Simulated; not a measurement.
`[SiH3]O[SiH2][GaH2]` + `N[SiH3]` → `[SiH3]N[SiH2][GaH2]` + `O[SiH3]` at 298.15 K and 1 bar (ligand exchange at the Si–O bond).

Program: an electronic-structure code. Geometries: PBE0-D4/def2-TZVP. ΔE: electronic, gas phase. CCSD(T)/CBS is the MP2 limit (def2-TZVPP, def2-QZVPP) plus CCSD(T) − MP2 in def2-TZVPP, frozen cores. This one scheme is used for every species. For Ga outer-core shells are correlated without core-valence functions, which leaves a few kJ/mol of doubt a bond. Scalar relativity is left out up to krypton. Each species was taken in one conformer, which may not be the lowest.

```csv
species,CCSD(T)/CBS energy (Eh),H − E (kJ/mol),S (J/(mol·K))
`[SiH3]O[SiH2][GaH2]`,-2581.53792,183.2,371.1
`N[SiH3]`,-346.80422,145.6,264.3
`[SiH3]N[SiH2][GaH2]`,-2561.63827,214.0,386.1
`O[SiH3]`,-366.69042,113.5,257.8
```

H − E and S are ideal-gas, rigid-rotor, harmonic terms from PBE0-D4/def2-TZVP, for one conformer and one mirror image of each species. 1 Eh = 2625.50 kJ/mol, R = 8.31446 J/(mol·K).

**Question.** By hand: ΔE, ΔH, ΔS and ΔG.

**Answer.** ΔE = (-2561.63827) + (-366.69042) − (-2581.53792) − (-346.80422) = 0.01345 Eh = 35.3 kJ/mol. Δ(H − E) = 214.0 + 113.5 − 183.2 − 145.6 = -1.3, so ΔH = 34.0 kJ/mol. ΔS = 386.1 + 257.8 − 371.1 − 264.3 = 8.5 J/(mol·K). ΔG = 34.0 − 298.15 × (8.5)/1000 = 31.5 kJ/mol.

**Question.** By hand: the equilibrium constant, and the temperature at which ΔG would vanish if ΔH and ΔS stayed fixed.

**Answer.** log₁₀ K = −ΔG/(RT ln 10) = -5.5. ΔG = 0 at ΔH/ΔS = 4000 K, far beyond where these terms or the molecules hold.

The number of gas molecules stays the same, so ΔS is small and ΔH decides. A doubt of 5 kJ/mol in ΔE shifts log₁₀ K by 0.9 here. Other conformers and mirror images would add mixing entropy, several J/(mol·K) or more a flexible species. Modes under 60 cm⁻¹, often nearly free rotors, make the harmonic entropy too high. These are equilibria of isolated gas molecules and say nothing of rates. Largest T1 diagnostic: 0.013 (customary marks: 0.02 for closed shells, 0.045 for open ones).

Wall times of runs on species here (6 to 12 atoms): PBE0-D4/def2-TZVPP single point (4 runs), 0.6 to 5.5 s each on 2 to 4 threads; MP2/def2-QZVPP single point (3 runs), 4.3 to 51 s each on 2 to 4 threads; PBE0-D4/def2-TZVP relaxation (4 runs), 4 s to 2.3 min each on 2 to 4 threads; CCSD(T)/def2-QZVPP single point, 49 s on 4 threads; CCSD(T)/def2-TZVPP single point (4 runs), 3.6 s to 5.1 min each on 2 to 4 threads; PBE0-D4/def2-TZVP vibrational analysis (4 runs), 15 s to 4 min each on 2 to 4 threads. They ran on various Arm Neoverse and Intel Xeon processors (where recorded). Some hosts were shared, and the program was a development build.
